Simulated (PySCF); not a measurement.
Ga(F)2(Cl)(OH2) (ClF2GaH2O), SMILES O.[F][Ga]([F])[Cl] (of its parts, which are bonded in the computed structure), neutral, multiplicity 1. Atoms are numbered in the order given.

```xyz
7

Ga     0.1188     0.1985     0.0000
F      0.8998     0.7241    -1.4843
F      0.8998     0.7241     1.4843
Cl    -1.9610    -0.2363     0.0000
O      1.2302    -1.5345     0.0000
H      1.8089    -1.4469     0.7781
H      1.8089    -1.4469    -0.7781
```
Charge 0, spin multiplicity 1.

The structure is a stationary point at r2SCAN-D4/def2-SVP. The structure was generated by enumeration; whether it is a known compound was not checked.

Two levels are set side by side: PBE/pcSseg-1 (PySCF) and PBE0/pcSseg-1 (PySCF). GIAO shifts against CFCl3 (¹⁹F), H2O (¹⁷O), HCl (³⁵Cl), TMS (¹H) at the same level; non-relativistic, no solvent, atoms listed together averaged. Without spin–orbit terms, shifts of atoms bonded to Cl or Br come out too high at both levels. Differences are taken from unrounded values.

| quantity | PBE |
|---|---|
| δ(¹⁹F) of F2, F3 (ppm) | -193.3 |
| δ(³⁵Cl) of Cl4 (ppm) | -32.5 |
| δ(¹⁷O) of O5 (ppm) | 56.8 |
| δ(¹H) of H6, H7 (ppm) | 3.27 |

Question: These are the PBE values. What does PBE0 give? (An estimate is asked for; the answer gives what the named calculation found.)

Answer: 
| quantity | PBE0 | PBE minus PBE0 |
|---|---|---|
| δ(¹⁹F) of F2, F3 (ppm) | -190.1 | -3.2 |
| δ(³⁵Cl) of Cl4 (ppm) | -61.1 | 28.6 |
| δ(¹⁷O) of O5 (ppm) | 47.5 | 9.3 |
| δ(¹H) of H6, H7 (ppm) | 3.64 | -0.37 |

Rough cost on one machine, each run with all the roots and properties that it gave: PBE0 against PBE within a factor of 2.
